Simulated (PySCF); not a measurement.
C3H5NSSi: core ionisation energies

Species: C3H5NSSi.
Z-matrix (Å and degrees, GFN2-xTB geometry), rows numbered from 1:
```
C 
N   1  1.2620
C   2  1.3503  1  122.12
C   3  1.3487  2  127.13  1   179.88
Si  4  1.8717  3   98.83  2   179.99
S   3  1.8171  2  125.23  1    -0.14
H   1  1.0792  2  118.22  3   179.97
H   1  1.0920  2  123.33  3    -0.01
H   4  1.0757  3  124.14  2    -0.04
H   5  1.4529  4  117.30  3   106.58
H   5  1.4529  4  117.28  3  -106.61
```

Level of theory: delta-SCF UKS SCAN, pcX-2 on the ionised atom, pcseg-1 elsewhere, spin-free X2C in PySCF 2.14.0. Binding energies are ΔSCF values: E(core-ionised, relaxed orbitals) − E(ground state) at a fixed geometry, referred to the vacuum level.

List the computed XPS lines with their assignment.

```tsv
atom(s)	environment	level	binding energy (eV)	2p1/2 (eV)	above the level's lowest (eV)	count
Si5	SiH2 silicon	Si 2p3/2	107.24	107.87	0.00	1
C4	alkene CH carbon	C 1s	289.51	–	0.00	1
C3	vinylic carbon bearing nitrogen	C 1s	291.95	–	+2.44	1
N2	imine nitrogen	N 1s	405.20	–	0.00	1
Si5	SiH2 silicon	Si 1s	1847.03	–	0.00	1
S6	sulfur bonded to C and Si	S 1s	2476.28	–	0.00	1
```

The listed C 1s values span 2.44 eV, from C4 (bonded to C (double bond), H and Si) to C3 (bonded to N, S and C (double bond)).

What is the longest wavelength that can ionise S 1s of S6 vertically?

λ = hc/E = 12398.42 eV Å / 2476.28 eV = 5.007 Å.

Which photon energy gives electrons from S 1s of S6 a kinetic energy of 100 eV, and what is their de Broglie wavelength?

hν = 2476.28 + 100 = 2576.28 eV, recoil neglected; λ = 12.264 Å/√(E/eV) = 1.23 Å.

The list is incomplete; no value stands for C 1s of C1 (hole states with ⟨S²⟩ of 1 or more are left out). The unrestricted hole states depart most from a pure doublet (⟨S²⟩ = 0.75; over 0.85 named) for C 1s of C3 (0.94), which makes this value less certain. For 2p shells one spin-free hole was relaxed; a mean-field spin–orbit operator and the ground-state splitting of the three 2p orbitals were then diagonalised within the shell. The shell's mean is (2 × 2p3/2 + 2p1/2)/3, and the degeneracies 2j + 1 give areas of 2:1. 2p1/2 minus 2p3/2 (ligand field included): Si 0.63 eV. The structure is a single GFN2-xTB conformer in the gas phase; no vibrational or solvent corrections.

Time and hardware: the PySCF run behind this (11 atoms in its input) took 74 s (wall time) on one thread of Arm Neoverse V2, with a peak memory of 0.45 GiB. The host was shared with other jobs.
